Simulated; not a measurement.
Pd19C (started as a model of: CPd19 tetrahedron), 20 atoms. Hardware: 4 threads of AMD EPYC 7R13 on a shared host and a share (37 GiB) of an NVIDIA H100 80GB HBM3.

In the def2 sets Pd takes a core potential; there is no spin–orbit coupling. Correlated methods freeze 1 core orbital; core or outer-core shells of Pd are correlated, in sets that lack core-valence functions. Single mean-field runs in def2-SVP, def2-TZVP are fitted with def2-universal-jkfit.

Problem. How many basis functions does each of these runs have, and roughly what does it cost? PBE-D4/def2-SVP, charge 0 singlet, energy, from earlier orbitals; BLYP-D4/def2-TZVP, charge 0 singlet, energy, from earlier orbitals; PBE-D4/def2-TZVP, charge 0 singlet, energy and forces, from earlier orbitals; MP2/def2-SVP, charge 0 singlet, energy, from earlier orbitals; PBE0-D4/def2-TZVP, charge 0 singlet, energy, from earlier orbitals; PBE0-D4/def2-SVP, charge 0 singlet, energy, from earlier orbitals; r2SCAN-D4/def2-SVP, charge 0 singlet, relaxation, 25 steps; r2SCAN-D4/def2-TZVP, charge 0 singlet, energy, from earlier orbitals.

Solution. Other jobs shared the machine, so times can vary by a factor of up to 3.

```
                                                                         run  functions  fitting or Cholesky vectors  wall time  peak host memory (GiB)
            PBE-D4/def2-SVP, charge 0 singlet, energy, from earlier orbitals        603                         4920       10 s                     1.3
           PBE0-D4/def2-SVP, charge 0 singlet, energy, from earlier orbitals        603                         4920       17 s                     1.3
        r2SCAN-D4/def2-TZVP, charge 0 singlet, energy, from earlier orbitals        791                         4920       17 s                     1.4
          BLYP-D4/def2-TZVP, charge 0 singlet, energy, from earlier orbitals        791                         4920       19 s                     1.3
PBE-D4/def2-TZVP, charge 0 singlet, energy and forces, from earlier orbitals        791                         4920       20 s                     1.4
          PBE0-D4/def2-TZVP, charge 0 singlet, energy, from earlier orbitals        791                         4920       28 s                     1.3
               MP2/def2-SVP, charge 0 singlet, energy, from earlier orbitals        603                         6452       99 s                     1.6
                  r2SCAN-D4/def2-SVP, charge 0 singlet, relaxation, 25 steps        603                         4920    4.3 min                     1.5
```
